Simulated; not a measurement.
Series: Lindqvist polyoxometalates. Gas-phase values, no solvent. Each species was relaxed from one start; no search for lower structures was made at this level. Multiplicities of some members were assumed. In the def2 sets, heavy atoms carry core potentials.

Level of theory: PBE0-D3(BJ)/def2-SVP // PBE-D3(BJ)/def2-SVP.

| species | HOMO (eV) |
|---|---|
| [W6O19]2- | -2.64 |
| [ReW5O19]- | … |
| [(CH3O)NbW5O18]2- | -2.31 |
| [(CH3O)TaW5O18]2- | -2.29 |

### Question
What belongs in the gaps?

### Answer

- [ReW5O19]-, HOMO (eV): -6.46
